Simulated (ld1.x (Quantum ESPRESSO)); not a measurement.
## neptunium (Np) RRKJ: all-electron and pseudo phase curves

| Item | Value |
| --- | --- |
| Element | Np |
| Generator | ld1.x (Quantum ESPRESSO) 7.5 |
| Type | norm-conserving RRKJ (Kleinman–Bylander form) |
| Functional | LDA (PZ) |
| Relativity | scalar-relativistic |
| Frozen core | [Xe] 4f14 5d10 |
| Valence charge | 15 |
| Reference configuration | 5f4 6s2 6p6 6d1 7s1.5 7p0 (charge +0.5) |
| Partial waves | 6p (bound): rc 2.10 bohr; 6d (bound): rc 4.00 bohr; 5f (bound): rc 1.20 bohr; 6s (bound): rc 1.90 bohr |
| Local potential | the s channel |
| Core correction | a·sin(br)/r model core, default radius (core density twice the valence density) |
| rho0 | 0.001 |

Occupied shells without a wave of their own: 7s. They enter only through the test configuration that unscreens the potential, and ld1.x also counts them in the model core charge.

The phase is arctan(r·u′/u) with u = r·R(r), unwrapped; energies in Ry, scanned from -6 to 5 Ry. A pole is an energy at which the radial function vanishes at the test radius. The pseudo phase is shifted by a multiple of π to meet the all-electron one at the reference energy, and phase errors are pseudo minus all-electron; the curves can meet again beyond the range given. Levels narrower than the energy grid can be missing from the lists of poles. n/a: not evaluated, since a narrow level or a reset projector energy made the automatic matching unsafe.

Q: For each channel, where are the poles, and over which energies does the pseudopotential scatter like the atom?

A:

```tsv
channel	radius (bohr)	reference energy (Ry)	poles, all-electron	poles, pseudo	unbroken range about the reference energy with phases within 0.05 rad	phase error 1 Ry above the reference energy (rad)
s	4.37	-3.91	-0.02, 3.18	-0.12, 2.64	n/a	n/a
p	4.37	-1.99	-1.98, 0.80, 4.33	-1.98, 0.77, 4.06	below 1.8	-0.000
d	4.37	-0.38	-0.19, 2.18	-0.19, 2.33	below 0.6	+0.057
f	4.37	-0.54	-0.53, 1.45, 4.34	-0.53, 1.44, 4.35	below 2.6	-0.008
```

The potential misses its own reference levels by up to 0.4 eV. ld1.x takes every shell without a wave as core, so the model core holds the 7s electrons as well and exchange and correlation see them twice. This cancels in the reference configuration, but the file is broken for other ones, and its errors say nothing about a proper core correction.

Phases in the d channel:

```
E (Ry)  all-electron  pseudo
 -6.00         1.475   1.475
 -5.74         1.473   1.473
 -5.48         1.470   1.470
 -5.22         1.468   1.468
 -4.96         1.465   1.465
 -4.70         1.462   1.462
 -4.44         1.458   1.458
 -4.18         1.455   1.455
 -3.92         1.451   1.451
 -3.66         1.446   1.446
 -3.40         1.441   1.441
 -3.14         1.435   1.435
 -2.88         1.428   1.428
 -2.62         1.420   1.420
 -2.36         1.411   1.411
 -2.10         1.399   1.399
 -1.84         1.385   1.385
 -1.58         1.366   1.366
 -1.32         1.338   1.338
 -1.06         1.293   1.294
 -0.80         1.198   1.198
 -0.54         0.719   0.720
 -0.28        -1.437  -1.437
 -0.02        -1.700  -1.698
  0.24        -1.841  -1.834
  0.50        -2.062  -2.036
  0.76        -2.800  -2.649
  1.02        -4.076  -3.954
  1.28        -4.444  -4.399
  1.54        -4.576  -4.549
  1.80        -4.646  -4.625
  2.06        -4.694  -4.674
  2.32        -4.732  -4.712
  2.58        -4.767  -4.744
  2.84        -4.805  -4.776
  3.10        -4.855  -4.813
  3.36        -4.934  -4.862
  3.62        -5.110  -4.944
  3.88        -5.829  -5.140
  4.14        -7.244  -6.045
  4.40        -7.579  -7.349
  4.66        -7.691  -7.619
  4.92        -7.748  -7.716
```

Time and hardware: the run behind this needed 3.4 s of wall time on one thread (processor not recorded).
